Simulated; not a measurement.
Reactions of BFGeH5NO, SMILES `OB(F)[NH][GeH3]`.

Isolated molecules relaxed with PBE0-D4/def2-TZVP; ΔE leaves out vibrations. CCSD(T)/CBS is the MP2 limit (def2-TZVPP, def2-QZVPP) plus CCSD(T) − MP2 in def2-TZVPP, frozen cores. This one scheme is used for every species. For Br, Ge outer-core shells are correlated without core-valence functions, which leaves a few kJ/mol of doubt a bond. Scalar relativity is left out up to krypton. One conformer a species, not always the lowest.

Task: Order these by ΔE at CCSD(T)/CBS, lowest first. (Estimate.)
A. `OB(F)[NH][GeH3]` + HCl → `[Cl][GeH3]` + `NB(O)F`
B. `OB(F)[NH][GeH3]` + `CCN` → `CC[NH][GeH3]` + `NB(O)F`
C. `OB(F)[NH][GeH3]` + `C1=CN1` → `[GeH3][N]1C=C1` + `NB(O)F`
D. `OB(F)[NH][GeH3]` + `F[SiH2][AlH2]` → `F[SiH2][AlH][GeH3]` + `NB(O)F`
E. `OB(F)[NH][GeH3]` + H₂ → `OBF` + `[NH2][GeH3]`
F. `OB(F)[NH][GeH3]` + `C=N` → `C=NB(O)F` + `[NH2][GeH3]`
G. `OB(F)[NH][GeH3]` + HBr → `OB(F)Br` + `[NH2][GeH3]`

Result: A (-53.3 kJ/mol), D (-19.8 kJ/mol), B (+14.2 kJ/mol), C (+28.9 kJ/mol), G (+42.4 kJ/mol), F (+57.2 kJ/mol), E (+90.4 kJ/mol).

Largest T1 diagnostic: 0.013, for `C=NB(O)F`.

Wall times of runs on species here: PBE0-D4/def2-TZVP vibrational analysis (15 runs), 0.15 s to 2.4 min each. They ran on 2 threads of various AMD EPYC and Arm Neoverse processors (where recorded), plus one NVIDIA H100 GPU for one of the runs. Some shared hosts and GPUs; development build.
